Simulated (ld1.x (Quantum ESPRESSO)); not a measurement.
## Scattering properties, PAW potential for curium (Cm)

```json
{
  "Element": "Cm (Z = 96)",
  "Generator": "ld1.x (Quantum ESPRESSO) 7.5",
  "Type": "PAW",
  "Functional": "LDA (PZ)",
  "Relativity": "scalar-relativistic",
  "Frozen core": "[Xe] 4f14 5d10",
  "Valence charge": "18",
  "Reference configuration": "5f6 6s2 6p6 6d2 7s2 7p0",
  "Partial waves": "6s (bound): rcut 2.10, rcutus 2.50 bohr; 7s (bound): rcut 2.10, rcutus 2.50 bohr; 6p (bound): rcut 2.15, rcutus 2.65 bohr; 7p (bound, empty): rcut 2.15, rcutus 2.65 bohr; 6d (bound): rcut 3.15, rcutus 4.40 bohr; 6d channel at 0.15 Ry: rcut 3.15, rcutus 4.40 bohr; 5f (bound): rcut 1.35, rcutus 1.75 bohr; 5f channel at 2.15 Ry: rcut 1.35, rcutus 1.75 bohr",
  "Local potential": "all-electron potential smoothed inside 3.75 bohr (lloc = -1)",
  "Core correction": "Bessel-smoothed model core, default radius (core density twice the valence density)",
  "Augmentation charge": "BESSEL, radius 1.05 bohr"
}
```

The phase is arctan(r·u′/u) with u = r·R(r), unwrapped; energies in Ry, scanned from -6 to 5 Ry. A pole is an energy at which the radial function vanishes at the test radius. The pseudo phase is shifted by a multiple of π to meet the all-electron one at the reference energy, and phase errors are pseudo minus all-electron; the curves can meet again beyond the range given. Levels narrower than the energy grid can be missing from the lists of poles. n/a: not evaluated, since a narrow level or a reset projector energy made the automatic matching unsafe.

| channel | radius (bohr) | reference energy (Ry) | poles, all-electron | poles, pseudo | unbroken range about the reference energy with phases within 0.05 rad | phase error 1 Ry above the reference energy (rad) |
| --- | --- | --- | --- | --- | --- | --- |
| s | 4.73 | -0.38 | -0.11, 2.37 | -0.11, 2.35 | below 3.6 | +0.000 |
| p | 4.73 | -0.09 | 0.59, 3.37 | 0.59, 3.36 | n/a | n/a |
| d | 4.73 | -0.22 | -0.12, 1.75, 4.88 | -0.12, 1.33 | below 0.5 | -0.224 |
| f | 4.73 | -0.79 | 1.30, 3.63 | 1.31, 3.67 | n/a | n/a |

Phases in the d channel:

```json
{"E (Ry)": "-6.00", "all-electron": "1.484", "pseudo": "1.484"}
{"E (Ry)": "-5.74", "all-electron": "1.482", "pseudo": "1.482"}
{"E (Ry)": "-5.48", "all-electron": "1.480", "pseudo": "1.480"}
{"E (Ry)": "-5.22", "all-electron": "1.478", "pseudo": "1.477"}
{"E (Ry)": "-4.96", "all-electron": "1.475", "pseudo": "1.475"}
{"E (Ry)": "-4.70", "all-electron": "1.473", "pseudo": "1.472"}
{"E (Ry)": "-4.44", "all-electron": "1.470", "pseudo": "1.469"}
{"E (Ry)": "-4.18", "all-electron": "1.467", "pseudo": "1.466"}
{"E (Ry)": "-3.92", "all-electron": "1.463", "pseudo": "1.463"}
{"E (Ry)": "-3.66", "all-electron": "1.459", "pseudo": "1.459"}
{"E (Ry)": "-3.40", "all-electron": "1.455", "pseudo": "1.454"}
{"E (Ry)": "-3.14", "all-electron": "1.450", "pseudo": "1.450"}
{"E (Ry)": "-2.88", "all-electron": "1.445", "pseudo": "1.444"}
{"E (Ry)": "-2.62", "all-electron": "1.439", "pseudo": "1.438"}
{"E (Ry)": "-2.36", "all-electron": "1.431", "pseudo": "1.430"}
{"E (Ry)": "-2.10", "all-electron": "1.423", "pseudo": "1.421"}
{"E (Ry)": "-1.84", "all-electron": "1.412", "pseudo": "1.410"}
{"E (Ry)": "-1.58", "all-electron": "1.398", "pseudo": "1.397"}
{"E (Ry)": "-1.32", "all-electron": "1.380", "pseudo": "1.379"}
{"E (Ry)": "-1.06", "all-electron": "1.355", "pseudo": "1.353"}
{"E (Ry)": "-0.80", "all-electron": "1.313", "pseudo": "1.311"}
{"E (Ry)": "-0.54", "all-electron": "1.217", "pseudo": "1.215"}
{"E (Ry)": "-0.28", "all-electron": "-0.036", "pseudo": "-0.043"}
{"E (Ry)": "-0.02", "all-electron": "-1.704", "pseudo": "-1.704"}
{"E (Ry)": "0.24", "all-electron": "-1.897", "pseudo": "-1.897"}
{"E (Ry)": "0.50", "all-electron": "-2.264", "pseudo": "-2.290"}
{"E (Ry)": "0.76", "all-electron": "-3.679", "pseudo": "-3.912"}
{"E (Ry)": "1.02", "all-electron": "-4.397", "pseudo": "-4.519"}
{"E (Ry)": "1.28", "all-electron": "-4.580", "pseudo": "-4.689"}
{"E (Ry)": "1.54", "all-electron": "-4.665", "pseudo": "-4.797"}
{"E (Ry)": "1.80", "all-electron": "-4.721", "pseudo": "-4.926"}
{"E (Ry)": "2.06", "all-electron": "-4.769", "pseudo": "-5.213"}
{"E (Ry)": "2.32", "all-electron": "-4.821", "pseudo": "-6.451"}
{"E (Ry)": "2.58", "all-electron": "-4.896", "pseudo": "-7.390"}
{"E (Ry)": "2.84", "all-electron": "-5.055", "pseudo": "-7.603"}
{"E (Ry)": "3.10", "all-electron": "-5.770", "pseudo": "-7.690"}
{"E (Ry)": "3.36", "all-electron": "-7.324", "pseudo": "-7.739"}
{"E (Ry)": "3.62", "all-electron": "-7.627", "pseudo": "-7.771"}
{"E (Ry)": "3.88", "all-electron": "-7.725", "pseudo": "-7.794"}
{"E (Ry)": "4.14", "all-electron": "-7.777", "pseudo": "-7.811"}
{"E (Ry)": "4.40", "all-electron": "-7.810", "pseudo": "-7.826"}
{"E (Ry)": "4.66", "all-electron": "-7.836", "pseudo": "-7.838"}
{"E (Ry)": "4.92", "all-electron": "-7.857", "pseudo": "-7.849"}
```

The calculation behind this needed 2 s of wall time on one thread (processor not recorded).
